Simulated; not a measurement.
Reaction (redistribution): `[NH2][GaH][CH2]F` + `O[SiH2]O[SiH2]S` → `[NH2][GaH][O][SiH2]O` + `FC[SiH2]S`

Program: an electronic-structure code. Geometries: PBE0-D4/def2-TZVP. ΔE: electronic, gas phase. CBS: MP2 limit from def2 TZ/QZ plus the TZ coupled-cluster correction, frozen cores. DFT in def2-TZVPP. B3LYP here is the variant with VWN-RPA as its local correlation; programs differ in this. For Ga outer-core shells are correlated without core-valence functions, which leaves a few kJ/mol of doubt a bond. Scalar relativity is left out up to krypton. One conformer a species, not always the lowest.

```json
{"level": "r2SCAN-D4", "ΔE (kcal/mol)": "5.2", "difference from CCSD(T)/CBS": "-0.8"}
{"level": "PBE0-D4", "ΔE (kcal/mol)": "5.2", "difference from CCSD(T)/CBS": "-0.8"}
{"level": "B3LYP-D4", "ΔE (kcal/mol)": "5.9", "difference from CCSD(T)/CBS": "-0.1"}
{"level": "ωB97M-V", "ΔE (kcal/mol)": "5.8", "difference from CCSD(T)/CBS": "-0.2"}
{"level": "B2PLYP", "ΔE (kcal/mol)": "5.4", "difference from CCSD(T)/CBS": "-0.6"}
{"level": "r2SCAN", "ΔE (kcal/mol)": "5.1", "difference from CCSD(T)/CBS": "-0.9"}
{"level": "PBE0", "ΔE (kcal/mol)": "5.2", "difference from CCSD(T)/CBS": "-0.8"}
{"level": "HF/def2-TZVPP", "ΔE (kcal/mol)": "5.7", "difference from CCSD(T)/CBS": "-0.3"}
{"level": "MP2/def2-TZVPP", "ΔE (kcal/mol)": "4.9", "difference from CCSD(T)/CBS": "-1.1"}
{"level": "SCS-MP2/def2-TZVPP", "ΔE (kcal/mol)": "4.8", "difference from CCSD(T)/CBS": "-1.2"}
{"level": "CCSD/def2-TZVPP", "ΔE (kcal/mol)": "5.1", "difference from CCSD(T)/CBS": "-0.9"}
{"level": "CCSD(T)/def2-TZVPP", "ΔE (kcal/mol)": "4.8", "difference from CCSD(T)/CBS": "-1.2"}
{"level": "HF/def2-QZVPP", "ΔE (kcal/mol)": "5.9", "difference from CCSD(T)/CBS": "-0.1"}
{"level": "MP2/def2-QZVPP", "ΔE (kcal/mol)": "5.7", "difference from CCSD(T)/CBS": "-0.3"}
{"level": "HF/CBS(def2)", "ΔE (kcal/mol)": "6.0", "difference from CCSD(T)/CBS": "0.0"}
{"level": "CCSD/CBS(def2)", "ΔE (kcal/mol)": "6.3", "difference from CCSD(T)/CBS": "0.3"}
{"level": "CCSD(T)/CBS", "ΔE (kcal/mol)": "6.0", "difference from CCSD(T)/CBS": "0"}
```

Largest T1 diagnostic among the species: 0.014.

In def2-TZVPP, CCSD(T) changes the Hartree–Fock value by −0.9 kcal/mol (the triples alone add −0.3 kcal/mol) and MP2 changes it by −0.8 kcal/mol.

CCSD(T)/CBS has its own doubt, a few kJ/mol and more with outer-core shells, so smaller differences from it don't rank the levels.

Wall times of runs on species here (9 to 11 atoms): PBE0-D4/def2-TZVPP single point (4 runs), 1.7 to 3.8 s each; B3LYP-D4/def2-TZVPP single point (4 runs), 2.5 to 6 s each; B97M-V/def2-TZVPP single point (2 runs), 11 to 12 s each; MP2/def2-QZVPP single point (4 runs), 11 to 30 s each; PBE0-D4/def2-TZVP relaxation (4 runs), 25 to 44 s each; PBE0-D4/def2-TZVP vibrational analysis (2 runs), 1.8 to 5.7 min each. They ran on 2 to 4 threads of Arm Neoverse V2 or Intel Xeon Platinum 8375C (where recorded). Some hosts were shared with other jobs. The program was a development build.
